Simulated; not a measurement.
Neutral caesium, 55 electrons, occupied as [Kr] 4d10 5s2 5p4 6s1 5d2 (not the ground configuration).

Calculated with a radial shooting solver on a logarithmic mesh with Libxc functionals: Dirac Kohn-Sham, PBEsol, spin-unpolarised, spherical densities, point nucleus; open shells fill j = l - 1/2 first.

Energy parts (hartree):
total: -7786.1206
kinetic: 8291.5685
electron-nucleus: -18925.7316
Hartree: 3037.2477
exchange-correlation: -189.2052

Orbitals (lengths in bohr, moments of r in powers of bohr; <r^-3> diverges for s and p1/2):
orbital  occ.  eigenvalue (hartree)      <r^2>      <r>  <r^-3>   <1/r>
1s1/2       2             -1314.216  0.0009255  0.02612       -   59.39
2s1/2       2             -206.2847    0.01478   0.1117       -   13.91
2p1/2       2             -194.1017    0.01089  0.09405       -   13.90
2p3/2       4             -181.1647    0.01217  0.09994    5921   12.73
3s1/2       2             -43.06770     0.1022   0.2989       -   4.986
3p1/2       2             -37.97791    0.09695   0.2888       -   4.899
3p3/2       4             -35.49908     0.1048   0.3006    1162   4.609
3d3/2       4             -26.54906    0.08715   0.2714   187.8   4.469
3d5/2       6             -26.02259    0.08940   0.2751   172.6   4.395
4s1/2       2              -8.31029     0.5450   0.6947       -   2.036
4p1/2       2              -6.48349     0.5909   0.7204       -   1.929
4p3/2       4              -5.97584     0.6368   0.7480   238.4   1.835
4d3/2       4              -3.00373     0.8001   0.8291   30.74   1.602
4d5/2       6              -2.91933     0.8200   0.8394   27.99   1.578
5s1/2       2              -1.15661      3.257    1.702       -  0.7767
5p1/2       2              -0.69278      4.279    1.941       -  0.6746
5p3/2       2              -0.62549      4.668    2.027   31.36  0.6423
5d3/2       2              -0.07639      15.33    3.556   1.548  0.3715
5d5/2       0              -0.07225      16.01    3.632   1.379  0.3637
6s1/2       1              -0.11332      26.36    4.827       -  0.2611

The highest occupied level is 5d3/2 at -2.079 eV. Summed over all electrons, <r^2> = 96.17 bohr^2, which gives a Langevin (diamagnetic) susceptibility term of -76.2 x 10^-6 cm^3/mol. The density falls to 0.001 e/bohr^3 at r = 5.46 bohr.

Cost: the calculation behind this took 0.21 s on one thread (processor not recorded).
